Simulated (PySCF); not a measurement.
A calculated (B3LYP, PySCF 2.14, cc-pVDZ-X2C, scalar relativity by spin-free X2C-1e) atom or ion has these occupied shells.

```json
{"shell": "1s α", "electrons": "1", "orbital energy (eV)": "-141877.0", "rms radius, mean of both spins (bohr)": "0.0134"}
{"shell": "1s β", "electrons": "1", "orbital energy (eV)": "-141877.0", "rms radius, mean of both spins (bohr)": "0.0134"}
{"shell": "2s α", "electrons": "1", "orbital energy (eV)": "-27440.0", "rms radius, mean of both spins (bohr)": "0.0543"}
{"shell": "2s β", "electrons": "1", "orbital energy (eV)": "-27440.0", "rms radius, mean of both spins (bohr)": "0.0543"}
{"shell": "2p α", "electrons": "3", "orbital energy (eV)": "-22330.8", "rms radius, mean of both spins (bohr)": "0.0524"}
{"shell": "2p β", "electrons": "3", "orbital energy (eV)": "-22330.8", "rms radius, mean of both spins (bohr)": "0.0524"}
{"shell": "3s α", "electrons": "1", "orbital energy (eV)": "-7129.6", "rms radius, mean of both spins (bohr)": "0.139"}
{"shell": "3s β", "electrons": "1", "orbital energy (eV)": "-7129.3", "rms radius, mean of both spins (bohr)": "0.139"}
{"shell": "3p α", "electrons": "3", "orbital energy (eV)": "-5728.3", "rms radius, mean of both spins (bohr)": "0.146"}
{"shell": "3p β", "electrons": "3", "orbital energy (eV)": "-5728.0", "rms radius, mean of both spins (bohr)": "0.146"}
{"shell": "3d α", "electrons": "5", "orbital energy (eV)": "-4555.3", "rms radius, mean of both spins (bohr)": "0.135"}
{"shell": "3d β", "electrons": "5", "orbital energy (eV)": "-4554.9", "rms radius, mean of both spins (bohr)": "0.135"}
{"shell": "4s α", "electrons": "1", "orbital energy (eV)": "-1911.5", "rms radius, mean of both spins (bohr)": "0.297"}
{"shell": "4s β", "electrons": "1", "orbital energy (eV)": "-1911.2", "rms radius, mean of both spins (bohr)": "0.297"}
{"shell": "4p α", "electrons": "3", "orbital energy (eV)": "-1450.7", "rms radius, mean of both spins (bohr)": "0.323"}
{"shell": "4p β", "electrons": "3", "orbital energy (eV)": "-1450.5", "rms radius, mean of both spins (bohr)": "0.323"}
{"shell": "4d α", "electrons": "5", "orbital energy (eV)": "-1007.9", "rms radius, mean of both spins (bohr)": "0.337"}
{"shell": "4d β", "electrons": "5", "orbital energy (eV)": "-1007.7", "rms radius, mean of both spins (bohr)": "0.337"}
{"shell": "4f α", "electrons": "7", "orbital energy (eV)": "-575.25", "rms radius, mean of both spins (bohr)": "0.328"}
{"shell": "4f β", "electrons": "7", "orbital energy (eV)": "-574.86", "rms radius, mean of both spins (bohr)": "0.328"}
{"shell": "5s α", "electrons": "1", "orbital energy (eV)": "-443.26", "rms radius, mean of both spins (bohr)": "0.602"}
{"shell": "5s β", "electrons": "1", "orbital energy (eV)": "-442.16", "rms radius, mean of both spins (bohr)": "0.602"}
{"shell": "5p α", "electrons": "3", "orbital energy (eV)": "-294.01", "rms radius, mean of both spins (bohr)": "0.679"}
{"shell": "5p β", "electrons": "3", "orbital energy (eV)": "-292.61", "rms radius, mean of both spins (bohr)": "0.679"}
{"shell": "5d α", "electrons": "5", "orbital energy (eV)": "-142.72", "rms radius, mean of both spins (bohr)": "0.794"}
{"shell": "5d β", "electrons": "5", "orbital energy (eV)": "-140.92", "rms radius, mean of both spins (bohr)": "0.794"}
{"shell": "6s α", "electrons": "1", "orbital energy (eV)": "-63.948", "rms radius, mean of both spins (bohr)": "1.34"}
{"shell": "6s β", "electrons": "1", "orbital energy (eV)": "-62.668", "rms radius, mean of both spins (bohr)": "1.34"}
{"shell": "6p α", "electrons": "3", "orbital energy (eV)": "-28.829", "rms radius, mean of both spins (bohr)": "1.70"}
{"shell": "6p β", "electrons": "3", "orbital energy (eV)": "-27.894", "rms radius, mean of both spins (bohr)": "1.70"}
{"shell": "5f α", "electrons": "7", "orbital energy (eV)": "-8.640", "rms radius, mean of both spins (bohr)": "1.25"}
{"shell": "5f β", "electrons": "5", "orbital energy (eV)": "-7.441", "rms radius, mean of both spins (bohr)": "1.25"}
{"shell": "7s α", "electrons": "1", "orbital energy (eV)": "-5.881", "rms radius, mean of both spins (bohr)": "3.98"}
{"shell": "7p α", "electrons": "1", "orbital energy (eV)": "-2.256", "rms radius, mean of both spins (bohr)": "5.77"}
```

Q: Name the element and its charge.

A: Fm (fermium, neutral), in [Rn] 5f12 7s1 7p1, one real determinant (an excited configuration).
